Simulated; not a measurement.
Reaction (isomerisation): `OC1CB1F` → `CC1(F)BO1`

Gas-phase electronic energies from the program, PBE0-D4/def2-TZVP geometries. CCSD(T)/CBS is the MP2 limit (def2-TZVPP, def2-QZVPP) plus CCSD(T) − MP2 in def2-TZVPP, frozen cores. One conformer a species, not always the lowest.

`OC1CB1F`:

```xyz
9

O     0.430    0.599    1.516
C     0.582    0.002    0.255
C    -0.648   -0.812   -0.287
B    -0.193    0.448   -0.980
F    -0.473    1.398   -1.837
H     0.804    1.482    1.480
H     1.507   -0.567    0.141
H    -1.566   -0.714    0.295
H    -0.443   -1.835   -0.584
```

`CC1(F)BO1`:

```xyz
9

C     0.154   -0.580   -0.993
C     0.286    0.027    0.358
F     1.516   -0.231    0.887
B    -0.740    0.690    1.248
O    -0.009    1.460    0.434
H    -0.813   -0.335   -1.432
H     0.239   -1.665   -0.918
H     0.948   -0.212   -1.649
H    -1.582    0.847    2.064
```

```
    species  HF/def2-SVP energy (Eh)
  `OC1CB1F`               -276.81903
`CC1(F)BO1`               -276.82029
```

Q: Work out ΔE.

A: ΔE = (-276.82029) − (-276.81903) = -0.00126 Eh = -0.03 eV. CCSD(T)/CBS gives -0.09 eV.

Largest T1 diagnostic among the species: 0.015.

In def2-TZVPP, CCSD(T) changes the Hartree–Fock value by −0.07 eV (the triples alone add −0.04 eV) and MP2 changes it by −0.05 eV. At CCSD(T), def2-SVP lies −0.12 eV from the extrapolated value and def2-TZVPP −0.02 eV. From PBE to PBE0 (25 % exact exchange), in def2-TZVPP and without D4, ΔE moves by +0.06 eV.

Wall times of runs on species here (9 atoms): PBE0-D4/def2-TZVPP single point (2 runs), 3.2 to 3.4 s each; MP2/def2-QZVPP single point (2 runs), 24 to 27 s each; PBE0-D4/def2-TZVP relaxation (2 runs), 31 to 40 s each; PBE0-D4/def2-TZVP vibrational analysis (2 runs), 2.4 to 2.5 min each. They ran on 2 threads of Arm Neoverse V1. The hosts were shared, and the program was a development build.
